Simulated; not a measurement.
Mean bond length (Å) of eight silicon and germanium compounds: PBE-D3(BJ) beside PBE0-D3(BJ), computed with an electronic-structure code for isolated molecules in the bases named; differences from unrounded values. The eight are the first of their class met in an unordered collection, after screening for sound electronic states; none was chosen by its value. Each level has its own optimised geometry.

```json
[
 {"molecule": "C₂H₆ClFOSi, SMILES C[C@H](O)[Si@H](F)Cl", "basis": "def2-SVP", "PBE0-D3(BJ)": "1.395", "PBE-D3(BJ)": "___", "difference": "___"},
 {"molecule": "CH₆Cl₂OSi₂, SMILES C[Si](Cl)(Cl)[SiH2]O", "basis": "def2-SVP", "PBE0-D3(BJ)": "1.572", "PBE-D3(BJ)": "1.584", "difference": "0.012"},
 {"molecule": "Si(H)2(OH)(SMe) (CH6OSSi), SMILES S(C)[SiH2]O", "basis": "def2-SVP", "PBE0-D3(BJ)": "1.429", "PBE-D3(BJ)": "1.441", "difference": "0.012"},
 {"molecule": "C₃H₈O₂Si, SMILES C=C[Si@@H](O)OC", "basis": "def2-SVP", "PBE0-D3(BJ)": "1.306", "PBE-D3(BJ)": "___", "difference": "___"},
 {"molecule": "Si(H)2(Br)(OEt) (C2H7BrOSi), SMILES CCO[SiH2]Br", "basis": "def2-SVP", "PBE0-D3(BJ)": "1.390", "PBE-D3(BJ)": "1.401", "difference": "0.012"},
 {"molecule": "methyl(prop-1-en-2-yl)silane (C4H10Si), SMILES C[SiH2]C(=C)C", "basis": "def2-SVP", "PBE0-D3(BJ)": "1.315", "PBE-D3(BJ)": "1.324", "difference": "0.009"},
 {"molecule": "C3H7ClSi, SMILES C[SiH2]/C=C/Cl", "basis": "def2-SVP", "PBE0-D3(BJ)": "1.391", "PBE-D3(BJ)": "___", "difference": "___"},
 {"molecule": "F3H3O3Si2, SMILES [Si](O)(O)([Si](F)(F)F)O", "basis": "def2-SVP", "PBE0-D3(BJ)": "1.498", "PBE-D3(BJ)": "1.513", "difference": "0.015"}
]
```

Q: What belongs in the gaps? (Estimate from the structure and the level; the computed values follow.)

A: 
- C₃H₈O₂Si, SMILES C=C[Si@@H](O)OC, PBE-D3(BJ): 1.317
- C₃H₈O₂Si, SMILES C=C[Si@@H](O)OC, difference: 0.011
- C3H7ClSi, SMILES C[SiH2]/C=C/Cl, PBE-D3(BJ): 1.401
- C3H7ClSi, SMILES C[SiH2]/C=C/Cl, difference: 0.010
- C₂H₆ClFOSi, SMILES C[C@H](O)[Si@H](F)Cl, PBE-D3(BJ): 1.407
- C₂H₆ClFOSi, SMILES C[C@H](O)[Si@H](F)Cl, difference: 0.012

PBE-D3(BJ) lies below PBE0-D3(BJ) in 0 and above it in 8 of the eight; the mean signed difference is 0.012 and the largest 0.015 Å.
